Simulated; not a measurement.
Reaction (ligand exchange at a B–O bond): `B[O][GaH2]` + `N#CO` → `BOC#N` + `[OH][GaH2]`

Gas-phase electronic energies from the program, PBE0-D4/def2-TZVP geometries. CCSD(T)/CBS adds triple-zeta CCSD(T) − MP2 to the extrapolated MP2 energy (def2 sets, frozen cores). This one scheme is used for every species. Functionals use def2-TZVPP. B3LYP here is the variant with VWN-RPA as its local correlation; programs differ in this. For Ga outer-core shells are correlated without core-valence functions, which leaves a few kJ/mol of doubt a bond. Scalar relativity is left out up to krypton. One conformer a species, not always the lowest.

`B[O][GaH2]`:

```xyz
7

B    -0.062   -0.163   -1.479
O    -0.344    0.225   -0.238
Ga    0.032    0.189    1.510
H     0.873   -0.896   -1.702
H    -0.756    0.230   -2.383
H    -0.715   -0.919    2.304
H     0.973    1.332    1.987
```

`N#CO`:

```xyz
4

N    -0.497   -0.774    1.329
C    -0.237   -0.289    0.316
O     0.003    0.215   -0.847
H     0.731    0.848   -0.798
```

`BOC#N`:

```xyz
6

B     0.871   -0.042   -0.484
O    -0.453   -0.427   -0.387
C    -1.227   -0.025    0.562
N    -1.963    0.302    1.385
H     1.321    0.690    0.339
H     1.450   -0.498   -1.415
```

`[OH][GaH2]`:

Cartesian coordinates in Å:
```
O -0.316 -0.404 1.168
Ga -0.077 0.281 -0.466
H 0.398 -0.972 1.463
H 1.235 -0.106 -1.226
H -1.240 1.201 -0.938
```

(1) Is it downhill or uphill in electronic energy at CCSD(T)/CBS, and by how much? (Estimate.)

(2) What do these levels give: B97M-V, PBE0-D4, CAM-B3LYP-D4, PBE-QIDH, B3LYP, HF/def2-QZVPP? (Best estimate.)

Largest T1 diagnostic among the species: 0.016.

Answers

(1) The program gave: Uphill: ΔE = +1.5 kcal/mol.

(2) Computed: B97M-V 3.4, PBE0-D4 3.3, CAM-B3LYP-D4 3.0, PBE-QIDH 2.9, B3LYP 2.8, HF/def2-QZVPP 3.2 kcal/mol.

At CCSD(T), def2-SVP lies +3.4 kcal/mol from the extrapolated value and def2-TZVPP +0.9 kcal/mol. Leaving LDA and LC-ωPBE aside and taking each functional with its dispersion term where it has one, the values, not all of them listed here, spread over 0.9 kcal/mol, from B2PLYP to B97M-V. In def2-TZVPP, CCSD(T) changes the Hartree–Fock value by −0.9 kcal/mol (the triples alone add −0.1 kcal/mol) and MP2 changes it by −1.2 kcal/mol.

Wall times of runs on species here (4 to 7 atoms): CCSD(T)/def2-SVP single point (4 runs), 1.3 to 4.5 s each on 2 threads; CAM-B3LYP-D4/def2-TZVPP single point (4 runs), 1.7 to 4.4 s each on 2 threads; B3LYP-D4/def2-TZVPP single point (4 runs), 2.1 to 4.7 s each on 2 threads; CCSD(T)/def2-QZVPP single point (2 runs), 4.3 to 18 s each on one NVIDIA H100 GPU, with 2 threads; MP2/def2-QZVPP single point (2 runs), 9 to 24 s each on 2 threads; PBE0-D4/def2-TZVP vibrational analysis (4 runs), 22 s to 1.9 min each on 2 threads. They ran on various AMD EPYC and Arm Neoverse processors (where recorded). Some hosts and some GPUs were shared, and the program was a development build.
